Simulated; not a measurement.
Results of a calculation; reference values are marked as such.
All-electron atom: Hs LXXXV in [Ar] 3d6.

Level of theory: non-relativistic Kohn-Sham, TPSS, spin-polarised, spherical densities, point nucleus; open shells are filled with parallel spins first (spin-orbit coupling, left out, can overturn this in heavy ions); meta-GGA in the generalised Kohn-Sham scheme; relativity is left out, which matters for an element this heavy (a radial shooting solver on a logarithmic mesh with Libxc functionals).

Energy parts (eV):
| part | energy |
|---|---|
| total | -800122.44 |
| kinetic | 800086.69 |
| electron-nucleus | -1678141.44 |
| Hartree | 86046.39 |
| exchange-correlation | -8114.07 |

Orbitals (lengths in bohr, moments of r in powers of bohr):
1s up: occ. 1; eigenvalue (eV) -147094.6; <r^2> 0.0002610; <1/r> 107.5
1s down: occ. 1; eigenvalue (eV) -147094.6; <r^2> 0.0002610; <1/r> 107.5
2s up: occ. 1; eigenvalue (eV) -31827.87; <r^2> 0.003918; <1/r> 25.79
2s down: occ. 1; eigenvalue (eV) -31795.23; <r^2> 0.003914; <1/r> 25.81
2p up: occ. 3; eigenvalue (eV) -31185.05; <r^2> 0.002864; <1/r> 25.81
2p down: occ. 3; eigenvalue (eV) -31161.46; <r^2> 0.002859; <1/r> 25.83
3s up: occ. 1; eigenvalue (eV) -12739.20; <r^2> 0.02137; <1/r> 10.77
3s down: occ. 1; eigenvalue (eV) -12711.13; <r^2> 0.02142; <1/r> 10.75
3p up: occ. 3; eigenvalue (eV) -12454.69; <r^2> 0.01919; <1/r> 10.73
3p down: occ. 3; eigenvalue (eV) -12422.25; <r^2> 0.01925; <1/r> 10.70
3d up: occ. 5; eigenvalue (eV) -11968.70; <r^2> 0.01408; <1/r> 10.64
3d down: occ. 1; eigenvalue (eV) -11923.90; <r^2> 0.01414; <1/r> 10.62
4s up: occ. 0; eigenvalue (eV) -6802.723; <r^2> 0.07247; <1/r> 5.791
4s down: occ. 0; eigenvalue (eV) -6792.817; <r^2> 0.07265; <1/r> 5.780
4p up: occ. 0; eigenvalue (eV) -6672.485; <r^2> 0.06932; <1/r> 5.758
4p down: occ. 0; eigenvalue (eV) -6661.334; <r^2> 0.06951; <1/r> 5.747

The highest occupied level is 3d down at -11923.9 eV. The electron density at the nucleus is 9.093e+05 e/bohr^3. Spin moment in Bohr magnetons: 4. The density falls to 0.001 e/bohr^3 at r = 0.43 bohr. Summed over all electrons, <r^2> = 0.2682 bohr^2, which gives a Langevin (diamagnetic) susceptibility term of -0.212 x 10^-6 cm^3/mol. Virial ratio -V/T = 2.00004. The spin density at the nucleus is -30.18 e/bohr^3 (1s -1.01, 2s -88.08, 3s 58.91).

The calculation behind this took 0.1 s of wall time on one thread (processor not recorded).
